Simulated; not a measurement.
The gallium ion Ga4+, configuration [Ar] 3d9.

All-electron calculation, scalar-relativistic Kohn-Sham, XLYP, spin-polarised, spherical densities, point nucleus; open shells are filled with parallel spins first. Program: a radial shooting solver on a logarithmic mesh with Libxc functionals.

Energy parts (hartree):
| part | energy |
|---|---|
| total | -1940.13412 |
| kinetic | 1973.35561 |
| electron-nucleus | -4616.94589 |
| Hartree | 778.00004 |
| exchange-correlation | -74.54388 |

Orbitals (lengths in bohr, moments of r in powers of bohr; r(max) is where P^2 peaks):
| orbital | occ. | eigenvalue (hartree) | <r^2> | r(max) |
|---|---|---|---|---|
| 1s up | 1 | -378.2996 | 0.003177 | 0.03178 |
| 1s down | 1 | -378.2996 | 0.003177 | 0.03178 |
| 2s up | 1 | -48.61278 | 0.05598 | 0.1824 |
| 2s down | 1 | -48.58514 | 0.05594 | 0.1824 |
| 2p up | 3 | -42.60775 | 0.04458 | 0.1464 |
| 2p down | 3 | -42.58695 | 0.04454 | 0.1464 |
| 3s up | 1 | -7.59054 | 0.4819 | 0.5628 |
| 3s down | 1 | -7.54084 | 0.4830 | 0.5630 |
| 3p up | 3 | -5.77276 | 0.5270 | 0.5641 |
| 3p down | 3 | -5.72401 | 0.5289 | 0.5645 |
| 3d up | 5 | -2.80538 | 0.6942 | 0.5238 |
| 3d down | 4 | -2.75810 | 0.7041 | 0.5251 |

The highest occupied level is 3d down at -75.052 eV. Summed over all electrons, <r^2> = 10.81 bohr^2, which gives a Langevin (diamagnetic) susceptibility term of -8.56 x 10^-6 cm^3/mol.

The calculation behind this took 0.18 s of wall time on one thread of Intel Xeon Platinum 8488C. The host was shared with other jobs, which can slow a run.
